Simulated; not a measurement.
The numbers below are computed, except where a source is named.
Ionisation ladder of antimony, from Sb17+ to Sb20+. Each ion is in the ground configuration listed by NIST, and IE = E(next ion) - E(this ion). Code: a radial shooting solver on a logarithmic mesh with Libxc functionals. Model: Dirac Kohn-Sham, LDA (Slater exchange, Perdew-Wang correlation), spin-unpolarised, spherical densities, finite nucleus; open shells fill j = l - 1/2 first; Fermi nuclear charge, rms radius 4.6802 fm.

species      configuration  E (hartree)  IE, Delta-SCF (eV)  -e(HOMO) (eV)   HOMO  IE, NIST (eV)    kind  error (eV)
Sb17+    [Ar] 3d10 4s2 4p4  -6365.18787              480.59         465.50  4p3/2            479  theory        +1.6
Sb18+    [Ar] 3d10 4s2 4p3  -6347.52643              511.03         495.75  4p3/2            510  theory        +1.0
Sb19+    [Ar] 3d10 4s2 4p2  -6328.74637              554.82         539.02  4p1/2            552  theory        +2.8
Sb20+    [Ar] 3d10 4s2 4p1  -6308.35707              586.58         570.67  4p1/2            584  theory        +2.6

Reference values: NIST Atomic Spectra Database (exp. = measured, semi-emp. = semi-empirical, theory = theoretical value adopted there). The ionisation energy per charge of the ion left behind rises most, in proportion, at Sb19+ ([Ar] 3d10 4s2 4p2), from 26.896 to 27.741 eV. Spin polarisation and multiplet splitting are left out, so open shells lie too high by an amount that depends on their filling.

Beside tabulated values, note that spin-unpolarised runs miss the spin-polarisation part of the exchange energy of open shells.

Cost: 5 timed runs behind this needed 0.09 to 5.2 s of wall time each (median 0.1 s), on one thread (processor not recorded).
